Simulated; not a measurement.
The structure below was handed to an optimiser as a first guess. [W(O)2Cl2]+ (intended: bonds W1–O2, W1–O3, W1–Cl4, W1–Cl5), all coordinates scaled by 0.88.

```xyz
5

W      0.1258    -0.0268     0.0432
O      1.1888    -0.5263    -0.8482
O      0.5606     0.1994     1.4338
Cl    -0.5509     1.6161    -0.6656
Cl    -1.3244    -1.2625     0.0369
```
Charge +1, spin multiplicity 2.

Q: Describe the outcome of relaxing it with PBE0/def2-TZVP with def2 ECPs, unrestricted as run.

A: After 7 energy evaluations the energy has fallen by 9.47 eV and the intended bonds are there. The end point (C2v): first-order saddle, 204i cm⁻¹. The lowest imaginary mode moves mainly O3, O2. The symmetry of the start probably held the run here.
Followed downhill from there, the structure relaxes by a further 0.002 eV and now the bonds are those of the previous point (now against before: O–W 1.70/1.78 against 1.74 Å, a distortion along the antisymmetric W–O stretch). The end point (Cs): minimum.

Final geometry:
```xyz
5

W      0.0267    -0.0143    -0.0290
O      1.4666    -0.6107    -0.8843
O      0.7189     0.1756     1.5143
Cl    -0.6135     1.9263    -0.8176
Cl    -1.5465    -1.5373     0.0270
```

At the end point <S²> = 0.80. Spin–orbit coupling is left out, which matters for heavy atoms. The multiplicity was held at 2; other spin states were not compared, and one may lie lower. Bonds are judged by distance (1.2 times the sum of covalent radii, 1.32 for bridging hydrogen, 1.5 where pieces are held stiffly; atoms across a flat four-ring of two O, N, S or halogen bridges, and doubly bridged s-block atoms, are not joined).
